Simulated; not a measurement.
`C=C=[CH][ZnH]` + NH₃ → `[NH2][ZnH]` + `C=C=C`  (ligand exchange at a Zn–C bond)

Isolated molecules relaxed with PBE0-D4/def2-TZVP; ΔE leaves out vibrations. CCSD(T)/CBS adds triple-zeta CCSD(T) − MP2 to the extrapolated MP2 energy (def2 sets, frozen cores). This one scheme is used for every species. DFT in def2-TZVPP. B3LYP here is the variant with VWN-RPA as its local correlation; programs differ in this. Scalar relativity is left out up to krypton.

`C=C=[CH][ZnH]`:

```xyz
8

C     0.408    1.179   -1.238
C     0.332    0.540   -0.102
C     0.221   -0.137    1.001
Zn   -0.862   -1.730    0.975
H     1.192    0.957   -1.955
H    -0.299    1.962   -1.489
H     0.741    0.223    1.887
H    -1.733   -2.995    0.921
```

NH₃:

```xyz
4

N     0.050   -0.166   -0.222
H    -0.069   -0.701    0.630
H     0.809    0.484   -0.060
H    -0.791    0.383   -0.348
```

`[NH2][ZnH]`:

```xyz
5

N    -0.826    0.117   -0.037
Zn    0.974    0.028    0.191
H    -1.415   -0.627    0.307
H    -1.207    0.452   -0.909
H     2.475    0.029    0.448
```

`C=C=C`:

Cartesian coordinates in Å:
```
C -1.140 0.582 -0.222
C 0.000 0.000 0.000
C 1.140 -0.582 0.222
H -1.823 0.808 0.590
H -1.442 0.860 -1.227
H 1.230 -1.664 0.210
H 2.035 -0.004 0.426
```

(1) Is it downhill or uphill in electronic energy at CCSD(T)/CBS, and by how much? (Best estimate.)

(2) What do these levels give: PBE-D4, B97M-V, PBE0-D4, BHLYP-D4, BLYP, r2SCAN, PBE0, B3LYP, BHLYP, HF/CBS(def2), MP2/CBS(def2), CCSD/CBS(def2)? (Best estimate.)

Largest T1 diagnostic among the species: 0.016.

Results:

(1) Computed: Downhill: ΔE = -7.8 kJ/mol.

(2) The program gave: PBE-D4 -2.9, B97M-V -2.8, PBE0-D4 -1.3, BHLYP-D4 -5.3, BLYP -10.4, r2SCAN -4.9, PBE0 -3.0, B3LYP -8.9, BHLYP -8.3, HF/CBS(def2) -9.3, MP2/CBS(def2) -4.7, CCSD/CBS(def2) -9.7 kJ/mol.

In def2-TZVPP, CCSD(T) changes the Hartree–Fock value by +3.2 kJ/mol (the triples alone add +2.0 kJ/mol) and MP2 changes it by +6.3 kJ/mol. At CCSD(T), def2-SVP lies +12.3 kJ/mol from the extrapolated value and def2-TZVPP +3.3 kJ/mol. Leaving LDA and LC-ωPBE aside and taking each functional with its dispersion term where it has one, the values, not all of them listed here, spread over 9.6 kJ/mol, from CAM-B3LYP-D4 to revPBE-D4. LDA lies −3.2 kJ/mol from PBE without D4.

Wall times of runs on species here (4 to 8 atoms): CCSD(T)/def2-SVP single point (2 runs), 0.5 to 0.51 s each; PBE0-D4/def2-TZVPP single point (4 runs), 0.46 to 3.7 s each; BHLYP-D4/def2-TZVPP single point (4 runs), 0.81 to 3.6 s each; LC-wPBE/def2-TZVPP single point (4 runs), 0.75 to 3 s each; CCSD(T)/def2-TZVPP single point (2 runs), 1.6 to 6.5 s each; PBE0-D4/def2-TZVP vibrational analysis (4 runs), 7.5 s to 2.4 min each. They ran on 2 to 4 threads of various AMD EPYC and Arm Neoverse processors (where recorded). Some hosts were shared with other jobs. The program was a development build.
